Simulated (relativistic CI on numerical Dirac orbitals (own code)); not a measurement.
Inner-shell lines of Xe XXVII

Computed by Dirac-Coulomb-Breit CI, orbitals from a KLI potential per configuration, model QED, unscaled Slater integrals (own radial code, finite nucleus).

Configurations in the expansion (outside the closed core 1s2 2s2 3s2 3p6 3d10): 2p⁶, 2p⁵4s, 2p⁵4d. Levels of other configurations are missing.

The table holds the strongest lines. The upper levels have an inner-shell vacancy. Auger decay, open to those above the ionisation limit, is not computed, and radiative decays to configurations outside the model are missing too. Absolute energies can be off by a few tenths of a per cent, so close lines can change order. LS names give the leading component, which can be well under half, for lower levels too. Brackets number the levels in order of energy.

```
  λ (Å)            Upper        Lower   A (s⁻¹)  gA (s⁻¹)
2.61037   2p⁵4s ¹P°1 [3]  2p⁶ ¹S0 [1]  6.01e+12  1.80e+13
2.52752   2p⁵4d ³P°1 [5]  2p⁶ ¹S0 [1]  1.70e+11  5.11e+11
2.52235  2p⁵4d ¹P°1 [11]  2p⁶ ¹S0 [1]  1.24e+14  3.72e+14
2.44482  2p⁵4s ³P°1 [13]  2p⁶ ¹S0 [1]  2.08e+12  6.23e+12
2.36999  2p⁵4d ³D°1 [15]  2p⁶ ¹S0 [1]  7.05e+13  2.11e+14
```

The calculation behind this took 0.13 s on one thread (processor not recorded).
